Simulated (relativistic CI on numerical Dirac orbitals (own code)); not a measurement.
# Ions with 93 electrons, Np I to Lr XI

These numbers are calculated, not measured: Dirac-Coulomb-Breit CI, orbitals from a KLI potential per configuration, QED by a radiative potential, valence Slater integrals scaled by 0.9, P86 correlation energy added to each configuration (own radial code, finite nucleus).

Configuration list (outside the closed core [Rn]): 5f7. The list is cut by size and lacks configurations that can hold low levels.

Energies above each ion's lowest level, in cm⁻¹. Levels are followed by their leading LS label, which can pass from one level to another where the coupling changes.

| Ion | 5f7 8S°_7/2 | 5f7 6P°_5/2 | 5f7 6I°_7/2 | 5f7 6P°_3/2 | 5f7 6I°_9/2 |
| --- | --- | --- | --- | --- | --- |
| Np I | 0.0 | 12299.9 | 12732.0 | 12876.8 | 13251.8 |
| Pu II | 0.0 | 18124.4 | 19034.6 | 19222.6 | 20024.6 |
| Am III | 0.0 | 21371.1 | 22400.6 | 22878.0 | 23677.9 |
| Cm IV | 0.0 | 23718.0 | 24775.7 | 25684.0 | 26300.4 |
| Bk V | 0.0 | 25613.8 | 26699.3 | 28093.4 | 28375.6 |
| Cf VI | 0.0 | 27233.0 | 28393.1 | 30284.5 | 30087.2 |
| Es VII | 0.0 | 28677.1 | 29988.9 | 32359.6 | 31548.1 |
| Fm VIII | 0.0 | 30020.7 | 31581.7 | 34392.6 | 32848.1 |
| Md IX | 0.0 | 31328.3 | 33248.1 | 36445.3 | 34067.4 |
| No X | 0.0 | 32661.8 | 35056.1 | 38575.3 | 35282.3 |
| Lr XI | 0.0 | 34082.1 | 37066.7 | 40837.6 | 36565.1 |

The lowest level keeps the configuration 5f7 and J = 7/2 throughout.

Between Z = 100 and 103 the energy of 5f7 6P°_5/2 follows a local power law Z^4.3. For orientation: electrostatic splittings inside a shell grow about linearly with the screened charge, excitations that change n as its square, and fine structure as its fourth power; written in Z itself the exponents are larger, since the screened charge grows faster in proportion.

For Np I NIST ASD gives another ground level, 5f4 6d 7s2 6L11/2.

For Pu II NIST ASD gives another ground level, 5f6 7s 8F1/2.

The members near neutrality are the least accurate: they can be off by several eV, miss lower levels of configurations outside the list, or start from a wrong lowest level.

Timing: 11 timed runs behind this needed 0.23 to 0.73 s of wall time each (median 0.25 s), on one thread (processor not recorded).
